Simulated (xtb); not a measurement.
The xtb input:
```
$ xtb mol.xyz --gfn 2 --chrg -1 --uhf 2 --gbsa thf --json

# file mol.xyz
2

N     -0.00000000    -0.00000000    -0.69049268
O      0.00000000     0.00000000     0.60418109
```

Give the partial charges in atom order at the level GFN2-xTB with GBSA(thf) (xtb 6.7.1).

N1 -0.45, O2 -0.55

Give the total energy at the level GFN2-xTB with GBSA(thf).

-7.1117 Eh
